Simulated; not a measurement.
Basis sets compared for Ag(PMe2H)H (C2H8AgP). The state is a singlet with charge 0. Geometry PBE0-D4/def2-SVP. The program on 4 threads of Intel Xeon on a shared host; times are rough, and most runs start from earlier orbitals.

| atom | x (Å) | y (Å) | z (Å) |
| --- | --- | --- | --- |
| Ag1 | -1.5736 | -2.0660 | -0.0318 |
| P2 | 0.2202 | -0.4495 | 0.1463 |
| C3 | 0.7078 | 0.3954 | -1.4066 |
| C4 | -0.0427 | 0.9227 | 1.3340 |
| H5 | 1.4781 | -0.9425 | 0.5855 |
| H6 | 1.0250 | -0.3572 | -2.1426 |
| H7 | 1.5220 | 1.1172 | -1.2473 |
| H8 | -0.1686 | 0.9191 | -1.8156 |
| H9 | -0.9527 | 1.4700 | 1.0477 |
| H10 | -0.2022 | 0.5050 | 2.3384 |
| H11 | 0.8086 | 1.6185 | 1.3580 |
| H12 | -2.8219 | -3.1327 | -0.1659 |

In the def2 sets Ag takes a core potential; there is no spin–orbit coupling.

Binding counts from free atoms (Ag doublet, P quartet, C triplet, H doublet) in the same basis, without a counterpoise term.

```tsv
level	functions	energy (Eh)	HOMO (eV)	LUMO (eV)	binding per atom (eV)	wall time
PBE-D4/def2-SVP	117	-568.9132	-4.87	-1.01	3.37	3 s
PBE-D4/def2-TZVP	187	-569.1643	-4.97	-1.20	3.38	6 s
r2SCAN-D4/def2-TZVP (with forces)	187	-569.3959	-5.12	-0.91	3.35	9.5 s
PBE0-D4/def2-SVP	117	-568.9441	-5.82	-0.29	3.33	4 s
PBE0-D4/def2-TZVP	187	-569.1890	-5.90	-0.46	3.33	6 s
```

Problem. Estimate the rows for PBE-D4/def2-TZVPD, r2SCAN-D4/def2-TZVPD, PBE0-D4/def2-TZVPD.

Solution. 
```csv
level,functions,energy (Eh),HOMO (eV),LUMO (eV),binding per atom (eV),wall time
PBE-D4/def2-TZVPD,229,-569.1658,-4.99,-1.33,3.38,6.5 s
r2SCAN-D4/def2-TZVPD,229,-569.3971,-5.14,-0.98,3.35,10 s
PBE0-D4/def2-TZVPD,229,-569.1901,-5.91,-0.62,3.33,8 s
```
